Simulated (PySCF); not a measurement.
## [Ac(H2O)4]3+: from a saddle point downhill

PySCF 2.14.0, RKS PBE0, Ac Stuttgart RSC 1997 with ECP60, O def2-SVP, H def2-SVP; non-relativistic Hamiltonian with scalar-relativistic core potentials where named; density fitting; no spin-orbit coupling. Relaxed within the symmetry of its start, the geometry (D2d) is

```xyz
13

Ac    0.0000    0.0000    0.0000
O     1.4432    1.4538    1.4538
H     1.8071    1.2589    2.3439
H     1.8071    2.3439    1.2589
O    -1.4432   -1.4538    1.4538
H    -1.8071   -1.2589    2.3439
H    -1.8071   -2.3439    1.2589
O     1.4432   -1.4538   -1.4538
H     1.8071   -2.3439   -1.2589
H     1.8071   -1.2589   -2.3439
O    -1.4432    1.4538   -1.4538
H    -1.8071    2.3439   -1.2589
H    -1.8071    1.2589   -2.3439
```

and its lowest harmonic modes are -97, -5, -5, 29, 48, 56 cm⁻¹ (negative: unstable). It was moved along the lowest mode and relaxed again, within the group S4 that the move left.

(1) Where does it end, and how much lower?

(2) How do the contacts change?

No frequency check is given for the end.

State: singlet.

## Answers

(1) In S4, 0.021 eV lower, after 19 steps:
```xyz
13

Ac    0.0000    0.0000    0.0000
O     1.4646    1.4120    1.4700
H     1.3821    1.5767    2.4338
H     2.2634    1.9275    1.2257
O    -1.4648   -1.4700    1.4119
H    -2.2628   -1.2259    1.9280
H    -1.3825   -2.4337    1.5765
O     1.4646   -1.4120   -1.4700
H     2.2634   -1.9275   -1.2257
H     1.3821   -1.5767   -2.4338
O    -1.4648    1.4700   -1.4119
H    -1.3825    2.4337   -1.5765
H    -2.2628    1.2259   -1.9280
```

(2) 
```csv
contact,saddle (Å),end (Å)
Ac1–O2 (H2O),2.512,2.510
Ac1–O5 (H2O),2.512,2.510
Ac1–O8 (H2O),2.512,2.510
Ac1–O11 (H2O),2.512,2.510
```

Time and hardware: 3 timed runs behind this (inputs of 13 atoms) took 2.1 to 6.6 min of wall time each, on 4 threads of Intel Xeon Platinum 8259CL (Skylake/Cascade Lake). The hosts were shared with other jobs.
